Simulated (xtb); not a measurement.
The xtb input for GeH4 as a triplet, an excited state (the ground state is a closed-shell singlet), at a fixed, nearly tetrahedral geometry. The unpaired electrons are smeared over nearly degenerate orbitals:
```
$ xtb mol.xyz --gfn 1 --uhf 2 --alpb ch2cl2 --json

# file mol.xyz
5

Ge     0.00070000    -0.00520000     0.00070000
H     -0.60280000    -0.84850000    -1.05720000
H      0.55780000    -0.85190000     1.08020000
H     -1.03980000     0.88740000     0.56100000
H      1.08410000     0.81820000    -0.58470000
```

Question: Predict the total energy from GFN1-xTB with ALPB(ch2cl2) (xtb 6.7.1).

Answer: -3.5519 Eh

Question: What dipole moment does GFN1-xTB with ALPB(ch2cl2) give?

Answer: 0.23 D

Question: Give the partial charges in atom order at the level GFN1-xTB with ALPB(ch2cl2).

Answer: Ge1 -0.06, H2 0.01, H3 0.01, H4 0.02, H5 0.02
